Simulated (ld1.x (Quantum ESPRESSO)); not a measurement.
**arsenic (As): TM pseudisation with BLYP, non-relativistic reference atom.**

```json
{
  "Element": "arsenic (As)",
  "Generator": "ld1.x (Quantum ESPRESSO) 7.5",
  "Type": "norm-conserving Troullier–Martins (Kleinman–Bylander form)",
  "Functional": "BLYP",
  "Relativity": "non-relativistic",
  "Frozen core": "[Ar] 3d10",
  "Valence charge": "5",
  "Reference configuration": "4s2 4p2.5 (charge +0.5)",
  "Partial waves": "4s (bound): rc 1.40 bohr; 4p (bound): rc 1.45 bohr",
  "Local potential": "all-electron potential smoothed inside 1.25 bohr (lloc = -1)",
  "Core correction": "a·sin(br)/r model core, default radius (core density twice the valence density)"
}
```

All-electron outer shells of the reference configuration (BLYP, non-relativistic, ld1.x):

```csv
shell,level (eV),outermost node (bohr),outermost maximum (bohr)
3p,-136.63,0.22,0.52
3d,-46.20,–,0.47
4s,-18.19,0.75,1.63
4p,-9.00,0.78,1.95
```

What the tests gave:

```json
{
  "Cutoffs needed": "45 Ry and 90 Ry (the cutoffs (Ry, on a coarse ladder) from which the occupation-weighted sum of valence levels, in a spherical-Bessel basis at the reference potential, stays within 10 and 1 mRy of its value at 400 Ry)",
  "Ghost test": "ghost state, extra bound levels that the all-electron valence spectrum of the same l lacks: s at -22.5 eV; a true bound ghost makes a file unfit for plane-wave use (spherical-Bessel basis up to 400 Ry, 20 bohr box)",
  "Configuration tests": "2 of 7 tests not solved or not reliable; not counted: 4s2 4p1 (solver errors, printed error -48.3 eV); 4s2 4p0 (solver errors, printed error -25.9 eV)"
}
```

Generation and tests took about 1 s on one core of a shared server CPU.
